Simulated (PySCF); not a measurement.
Al(H)(F)2(SH2) (AlF₂H₃S), SMILES S.[F][AlH][F] (of its parts, which are bonded in the computed structure), neutral, multiplicity 1.

The structure is a stationary point at TPSSh-D3(BJ)/def2-SVP.

All values below come from TDA-ωB97X/def2-SVPD (PySCF).

Vertical excitations. Isolated molecule, no solvent. State labels are in the subgroup Cs.

Computed excitation energies, oscillator strengths and character:
```csv
state,symmetry,energy (eV),λ (nm),f,main pairs
S1,A",7.00,177,0.002,"HOMO→LUMO+1 62 %, HOMO−1→LUMO+1 31 %"
S2,A',7.95,156,0.103,"HOMO→LUMO 61 %, HOMO−1→LUMO 25 %"
S3,A',8.51,146,0.206,"HOMO→LUMO+2 64 %, HOMO→LUMO+6 13 %"
S4,A",8.70,142,0.056,"HOMO−1→LUMO+1 42 %, HOMO→LUMO+1 26 %, HOMO→LUMO+7 13 %, HOMO→LUMO+4 13 %"
S5,A',9.07,137,0.351,"HOMO→LUMO+3 61 %, HOMO−1→LUMO 14 %"
S6,A',9.48,131,0.283,"HOMO−1→LUMO 37 %, HOMO→LUMO 28 %, HOMO→LUMO+3 9 %, HOMO→LUMO+8 7 %"
S7,A",9.52,130,0.049,"HOMO→LUMO+4 36 %, HOMO→LUMO+7 26 %, HOMO−1→LUMO+1 20 %, HOMO→LUMO+1 6 %"
S8,A',9.88,126,0.116,"HOMO→LUMO+5 33 %, HOMO−1→LUMO+2 25 %, HOMO−1→LUMO+5 8 %, HOMO−1→LUMO+3 6 %"
S9,A',10.05,123,0.181,"HOMO−1→LUMO+3 31 %, HOMO−1→LUMO+2 24 %, HOMO→LUMO+8 8 %, HOMO−1→LUMO+9 5 %"
S10,A",10.07,123,0.002,"HOMO−1→LUMO+4 22 %, HOMO→LUMO+4 20 %, HOMO→LUMO+7 16 %, HOMO−6→LUMO+1 9 %"
T1,A",6.59,188,0,"HOMO→LUMO+1 55 %, HOMO−1→LUMO+1 35 %"
T2,A',7.28,170,0,"HOMO→LUMO 44 %, HOMO−1→LUMO 23 %, HOMO→LUMO+3 7 %"
T3,A',7.75,160,0,"HOMO→LUMO+2 53 %, HOMO→LUMO+6 20 %"
T4,A',8.08,153,0,"HOMO→LUMO+3 35 %, HOMO→LUMO+8 24 %, HOMO→LUMO 13 %, HOMO−1→LUMO+2 6 %"
```
Triplets are in the Tamm–Dancoff approximation.
